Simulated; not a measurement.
Q: The berkelium ion Bk22+, configuration [Xe] 4f14 5d7 (the NIST ground configuration). All-electron calculation, Dirac Kohn-Sham, relativistic LDA (MacDonald-Vosko exchange, VWN5 correlation), spin-unpolarised, spherical densities, finite nucleus; open shells fill j = l - 1/2 first; Fermi nuclear charge, rms radius 5.82 fm (estimated from 0.836 A^(1/3) + 0.57 fm). Program: a radial shooting solver on a logarithmic mesh with Libxc functionals. Some entries of the table are withheld. Estimate them.

orbital  occ.  eigenvalue (eV)  r(max) (bohr)
1s1/2       2              (1)       0.007411
2s1/2       2        -25437.95        0.04496
2p1/2       2              (2)        0.03157
2p3/2       4              (3)        0.04113
3s1/2       2        -6915.121         0.1271
3p1/2       2              (4)         0.1172
3p3/2       4              (5)         0.1360
3d3/2       4        -4793.476         0.1040
3d5/2       6        -4565.728         0.1089
4s1/2       2        -2182.644         0.2816
4p1/2       2        -2008.822            (6)
4p3/2       4        -1698.201            (7)
4d3/2       4        -1421.463         0.2988
4d5/2       6        -1364.787         0.3089
4f5/2       6              (8)         0.2581
4f7/2       8              (9)         0.2624
5s1/2       2        -860.2422         0.5695
5p1/2       2        -787.4303         0.5802
5p3/2       4        -700.6719         0.6461
5d3/2       4        -589.2655         0.6754
5d5/2       3        -574.4951         0.6942
6s1/2       0        -448.8185          1.051
6p1/2       0        -417.0405          1.090
6p3/2       0        -384.4123          1.187

A: 
(1) 1s1/2 eigenvalue (eV): -131147.5
(2) 2p1/2 eigenvalue (eV): -24629.43
(3) 2p3/2 eigenvalue (eV): -19716.61
(4) 3p1/2 eigenvalue (eV): -6539.244
(5) 3p3/2 eigenvalue (eV): -5388.907
(6) 4p1/2 r(max) (bohr): 0.2767
(7) 4p3/2 r(max) (bohr): 0.3125
(8) 4f5/2 eigenvalue (eV): -999.1161
(9) 4f7/2 eigenvalue (eV): -983.4582

Cost: the run behind this took 0.15 s on one thread (processor not recorded).
